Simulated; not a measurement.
Reactions of C3H7ClSi (`CC=C[SiH2]Cl`).

Isolated molecules relaxed with PBE0-D4/def2-TZVP; ΔE leaves out vibrations. CBS: MP2 limit from def2 TZ/QZ plus the TZ coupled-cluster correction, frozen cores. This one scheme is used for every species. Double bonds are as drawn, so ΔE can hold a change between cis and trans. DFT in def2-TZVPP. For Se outer-core shells are correlated without core-valence functions, which leaves a few kJ/mol of doubt a bond. Scalar relativity is left out up to krypton. Each species was taken in one conformer, which may not be the lowest.

| reaction | ωB97M-V (eV) | CCSD(T)/CBS(def2) (eV) |
| --- | --- | --- |
| `C/C=C\[SiH2]Cl` + `N=CO` → `O/C=N/[SiH2]Cl` + `C=CC` | -0.64 | -0.63 |
| `C/C=C\[SiH2]Cl` + `C=C(CC)CC` → `C=C(CC)C(C)C` + `C=C[SiH2]Cl` | 0.10 | 0.07 |
| `C/C=C\[SiH2]Cl` → `C=C([SiH3])CCl` | 1.71 | 1.69 |
| `C/C=C\[SiH2]Cl` + H₂O → `O/C=C/[SiH2]Cl` + CH₄ | 0.04 | 0.15 |
| `C/C=C\[SiH2]Cl` + `NBF` → `CB(N)F` + `C=C[SiH2]Cl` | -0.41 | -0.40 |
| `C/C=C\[SiH2]Cl` + CH₄ → `C/C=C/[SiH2]C` + HCl | 1.06 | 1.05 |
| `C/C=C\[SiH2]Cl` → `C[Si@H]1C[C@H]1Cl` | 1.62 | 1.70 |
| `C/C=C\[SiH2]Cl` + `B[SeH]` → `B[Se][SiH2]Cl` + `C=CC` | -0.52 | -0.56 |
| `C/C=C\[SiH2]Cl` + `SSS` → `SS[SiH2]Cl` + `C/C=C/S` | -0.41 | -0.42 |
| `C/C=C\[SiH2]Cl` → `C/C(Cl)=C\[SiH3]` | 1.50 | 1.50 |

Largest T1 diagnostic: 0.014, for `N=CO`.

Wall-clock times of runs on species here (2 to 21 atoms): PBE0-D4/def2-TZVPP single point (22 runs), 0.2 to 5.5 s each on 2 to 4 threads, plus one NVIDIA H100 GPU for 2 of the runs; PBE0-D4/def2-TZVP vibrational analysis (15 runs), 0.8 s to 5 min each on 2 to 4 threads. They ran on various AMD EPYC, Arm Neoverse and Intel Xeon processors (where recorded). Some hosts and some GPUs were shared with other jobs. The program was a development build.
